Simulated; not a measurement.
Program: an electronic-structure code.

input.yaml

```yaml
crystal:
  periodic: [false, false, false]
  atoms:
    - { symbol: B, position_ang: [0.176941, 1.119707, 0.879056] }
    - { symbol: Ge, position_ang: [0.214531, -1.015543, 1.611924] }
    - { symbol: F, position_ang: [-1.500118, -1.425484, 1.92859] }
    - { symbol: "N", position_ang: [-0.367184, 0.272783, -0.196026] }
    - { symbol: C, position_ang: [0.284522, 0.019122, -1.478709] }
    - { symbol: H, position_ang: [1.31968, 1.51331, 0.752853] }
    - { symbol: H, position_ang: [-0.611702, 1.626267, 1.650723] }
    - { symbol: H, position_ang: [0.540126, -2.155932, 0.541646] }
    - { symbol: H, position_ang: [-1.382, 0.114456, -0.202492] }
    - { symbol: H, position_ang: [1.381385, -0.012223, -1.337368] }
    - { symbol: H, position_ang: [-0.041729, -0.945566, -1.913726] }
    - { symbol: H, position_ang: [0.062548, 0.833803, -2.202471] }
basis:
  gaussian: { orbitals: def2-SVP }
hamiltonian:
  xc: pbe
neb:
  order_check: false
  images: 0
  f_tol: 0.05
  max_iterations: 8
  spring: 0.1
  final_atoms:
    - { symbol: B, position_ang: [0.31373916, 1.1938545, 0.64725923] }
    - { symbol: Ge, position_ang: [0.13576195, -0.82932812, 1.20493001] }
    - { symbol: F, position_ang: [-1.28604052, -1.58097309, 1.96388213] }
    - { symbol: "N", position_ang: [-0.49767958, -0.6466718, -0.79796494] }
    - { symbol: C, position_ang: [0.35703417, 0.60122122, -0.89199511] }
    - { symbol: H, position_ang: [-0.78786368, 1.66363238, 0.93587161] }
    - { symbol: H, position_ang: [1.27454826, 1.81070345, 1.08150271] }
    - { symbol: H, position_ang: [1.09407553, -2.07998582, 1.0750413] }
    - { symbol: H, position_ang: [-1.49697466, -0.39541683, -0.75381157] }
    - { symbol: H, position_ang: [-0.38246255, -1.34427521, -1.54894751] }
    - { symbol: H, position_ang: [-0.01653764, 1.28718463, -1.68235269] }
    - { symbol: H, position_ang: [1.36939955, 0.26475469, -1.19941516] }
  initial_path:
    images:
      - { positions_ang: [[0.176941, 1.119707, 0.879056], [0.214531, -1.015543, 1.611924], [-1.500118, -1.425484, 1.92859], [-0.367184, 0.272783, -0.196026], [0.284522, 0.019122, -1.478709], [1.31968, 1.51331, 0.752853], [-0.611702, 1.626267, 1.650723], [0.540126, -2.155932, 0.541646], [-1.382, 0.114456, -0.202492], [1.381385, -0.012223, -1.337368], [-0.041729, -0.945566, -1.913726], [0.062548, 0.833803, -2.202471]] }
      - { positions_ang: [[0.2241035, 1.16301508, 1.10464397], [0.11887636, -0.88013755, 1.38794877], [-1.42496065, -1.40035343, 1.9524179], [-0.46583955, -0.01962928, -0.40062925], [0.30100976, -0.07139242, -1.56837718], [1.22359921, 1.67113451, 0.81850579], [-0.49973374, 1.65979279, 1.92937368], [0.79130944, -1.90077053, 0.69220997], [-1.41291462, 0.1215392, -0.40703006], [0.98794593, -0.50202497, -1.32002709], [-0.05240566, -0.7132342, -2.19157896], [0.28601003, 0.81676081, -1.96345754]] }
      - { positions_ang: [[0.27126601, 1.20632315, 1.33023194], [0.02322172, -0.7447321, 1.16397355], [-1.3498033, -1.37522287, 1.97624579], [-0.5644951, -0.31204156, -0.60523251], [0.31749751, -0.16190683, -1.65804535], [1.12751841, 1.82895901, 0.88415858], [-0.38776549, 1.69331858, 2.20802436], [1.04249287, -1.64560906, 0.84277394], [-1.44382924, 0.1286224, -0.61156812], [0.59450686, -0.99182694, -1.30268619], [-0.06308231, -0.4809024, -2.46943192], [0.50947205, 0.79971862, -1.72444408]] }
      - { positions_ang: [[0.31842851, 1.24963123, 1.55581992], [-0.07243291, -0.60932664, 0.93999832], [-1.27464595, -1.3500923, 2.00007369], [-0.66315065, -0.60445384, -0.80983576], [0.33398527, -0.25242125, -1.74771353], [1.03143762, 1.98678352, 0.94981137], [-0.27579723, 1.72684437, 2.48667503], [1.29367631, -1.39044759, 0.99333791], [-1.47474386, 0.1357056, -0.81610617], [0.20106778, -1.48162891, -1.28534528], [-0.07375897, -0.24857061, -2.74728487], [0.73293408, 0.78267644, -1.48543062]] }
      - { positions_ang: [[0.31686539, 1.23103898, 1.25296636], [-0.00303462, -0.68266047, 1.02830888], [-1.27844414, -1.42705256, 1.98800984], [-0.60799363, -0.6185265, -0.80587882], [0.34166824, 0.03212624, -1.46247406], [0.42500385, 1.87906647, 0.94516478], [0.2409846, 1.75479739, 2.01828426], [1.22714272, -1.62029367, 1.02057238], [-1.48215412, -0.04133521, -0.79534131], [0.00655767, -1.43584435, -1.37321269], [-0.05468519, 0.26334781, -2.39230748], [0.94508924, 0.61003585, -1.39009214]] }
      - { positions_ang: [[0.31530228, 1.21244674, 0.95011279], [0.06636367, -0.7559943, 1.11661944], [-1.28224233, -1.50401282, 1.97594599], [-0.55283661, -0.63259915, -0.80192188], [0.3493512, 0.31667373, -1.17723458], [-0.18142992, 1.77134942, 0.9405182], [0.75776643, 1.78275042, 1.54989348], [1.16060912, -1.85013974, 1.04780684], [-1.48956439, -0.21837602, -0.77457644], [-0.18795244, -1.39005978, -1.4610801], [-0.03561141, 0.77526622, -2.03733008], [1.1572444, 0.43739527, -1.29475365]] }
      - { positions_ang: [[0.31373916, 1.1938545, 0.64725923], [0.13576195, -0.82932812, 1.20493001], [-1.28604052, -1.58097309, 1.96388213], [-0.49767958, -0.6466718, -0.79796494], [0.35703417, 0.60122122, -0.89199511], [-0.78786368, 1.66363238, 0.93587161], [1.27454826, 1.81070345, 1.08150271], [1.09407553, -2.07998582, 1.0750413], [-1.49697466, -0.39541683, -0.75381157], [-0.38246255, -1.34427521, -1.54894751], [-0.01653764, 1.28718463, -1.68235269], [1.36939955, 0.26475469, -1.19941516]] }
```

Run as:

```bash
$ dft run input.yaml --threads 2 --pin off --max-ram 3072MiB --backend cpu --events-out ev --progress --plain --runs-dir out
```

**Question.** What does the program answer?

**Answer.** The input was rejected before any iteration.

```
Error: 2 input errors — fix all and re-run
  1. invalid value for `neb.images`: must be ≥ 1; got 0
  2. invalid value for `neb.initial_path`: its number of entries is 7 where neb.images is 0 — a listed band holds both endpoints and every movable image in path order, neb.images + 2 = 2 entries, and is never re-spaced: set neb.images to 5, or list 2 entries
```

Run time: the PBE/def2-SVP path search behind this (12 atoms in its input) lasted 0.03 s of wall time on 2 threads of Arm Neoverse V1. The host was shared, so the time is rough. The program was a development build.
